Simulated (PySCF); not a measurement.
How the electrostatic solvation energy scales with the dielectric constant

System: CH$_{7}$AlGeO, singlet, geometry from GFN2-xTB (such geometries of metal compounds can be far from the true shape). Level: PBE/6-31G (PySCF). Sums are taken with unrounded values, so a last digit can differ.

IEF-PCM at a fixed geometry gives E(solvent) - E(gas) = -3.19 kcal/mol in water (ε = 78.3553). Other solvents: dimethylsulfoxide (ε = 46.826), 2-propanol (ε = 19.264), tetrahydrofuran (ε = 7.4257), chloroform (ε = 4.7113).

**Question.** Estimate the other solvents by scaling with f(ε) = (ε - 1)/(2ε + 1) (Onsager, for a dipole).

**Answer.** f = 0.4905 for water; each estimate is -3.19 × f(ε)/0.4905.
| solvent | f(ε) | estimate (kcal/mol) | IEF-PCM run (kcal/mol) |
|---|---|---|---|
| dimethylsulfoxide | 0.4842 | -3.15 | -3.15 |
| 2-propanol | 0.4621 | -3.01 | -2.98 |
| tetrahydrofuran | 0.4054 | -2.64 | -2.56 |
| chloroform | 0.3561 | -2.32 | -2.21 |
The scaling leaves out higher multipoles, the cavity's shape and the solute's polarisation. Cavity and dispersion terms are in neither column.
